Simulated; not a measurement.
Q: Name a neutral molecule of C, F, Ge, O and H with HOMO–LUMO gap (ωB97M-V/def2-TZVPP) between 10.60 and 10.90 eV and LUMO energy (PBE/def2-TZVPP) between -1.85 and -1.55 eV (PBE0-D4/def2-TZVP geometry).

A: `[F][GeH]1[CH2][O]1` (10.81 eV, -1.85 eV). Other molecules can fit too; these were computed, each in one conformer that needn't be the lowest.

Wall-clock time of a run on this molecule: PBE0-D4/def2-TZVP vibrational analysis, 1.8 min. It ran on 2 threads of Arm Neoverse V1. Shared host; development build.
